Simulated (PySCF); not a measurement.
```xyz
4
charge 0 multiplicity 1, angstrom
P     0.0000    0.0000   -0.8550
N     0.0000    0.0000    0.6979
I     2.4829    0.0000    0.0664
I    -2.4829    0.0000    0.0664
```

All numbers come from PBE0/[P def2-TZVP, N def2-TZVP, I def2-TZVP with ECP28], scalar-relativistic core potentials, density fitting, no spin–orbit coupling, PySCF.

This geometry of PNI2 is a stationary point at this level.

Problem. What is the point group?

Solution. C2v.

Problem. Is it a minimum?

Solution. No: it has 1 imaginary mode, at 490i cm⁻¹ (b2).

Problem. Which band is strongest in the infrared?

Solution. 282 cm⁻¹ (b2), 250 km/mol.

Problem. Give the atomic charges and bond orders.

Solution. 
```
atom  Mulliken  Löwdin  polar tensor  Mayer order to P1
  P1      0.35    0.20          0.63                  –
  N2     -0.12   -0.29          0.51               1.95
I3,4     -0.11    0.04         -0.57               0.65
```
Other Mayer orders above 0.3: I–I 0.40, N–I 0.39 (×2).

Only a few start shapes were tried, so a lower isomer may exist.

The PySCF run behind this (4 atoms in its input) took 78 s of wall time on 8 threads (processor not recorded).
